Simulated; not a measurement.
Results of a calculation; reference values are marked as such.
Initial-state core-level shifts of the seaborgium ion Sg+ when its valence configuration changes from [Rn] 5f14 6d3 7s2. Code: a radial shooting solver on a logarithmic mesh with Libxc functionals. Model: non-relativistic Kohn-Sham, TPSS, spin-polarised, spherical densities, point nucleus; open shells are filled with parallel spins first (spin-orbit coupling, left out, can overturn this in heavy ions); meta-GGA in the generalised Kohn-Sham scheme; relativity is left out, which matters for an element this heavy. Shifts are changes of the shell-averaged eigenvalues in eV (positive: less bound); the change of the density at the nucleus, which sets a Mossbauer isomer shift, is in e/bohr^3, on a base of 8.639e+05.

valence,2p,4s,4p,5p,density at nucleus
5f14 6d2.5 7s2 7p0.5,-2.252,-2.225,-2.225,-2.215,+4.14
5f14 6d2.5 7s1 7p1.5,-3.004,-2.985,-2.985,-2.972,-14.37
5f14 6d5,+6.849,+6.767,+6.768,+6.751,-43.52
5f13 6d3 7s2 7p1,-13.084,-13.263,-13.265,-12.212,+28.33
5f12 6d3 7s2 7p2,-26.528,-26.846,-26.850,-24.572,+58.20
5f14 6d1.5 7s1 7p2.5,-7.374,-7.290,-7.290,-7.249,-8.57
5f13 6d4 7s2,-8.455,-8.698,-8.699,-7.679,+19.48
5f14 6d2 7s2 7p1,-4.495,-4.437,-4.437,-4.413,+8.42
5f14 6d3 7s1 7p1,-0.819,-0.825,-0.825,-0.823,-17.02

Time and hardware: 10 timed runs behind this took 0.35 to 0.37 s of wall time each (median 0.36 s), on one thread (processor not recorded).
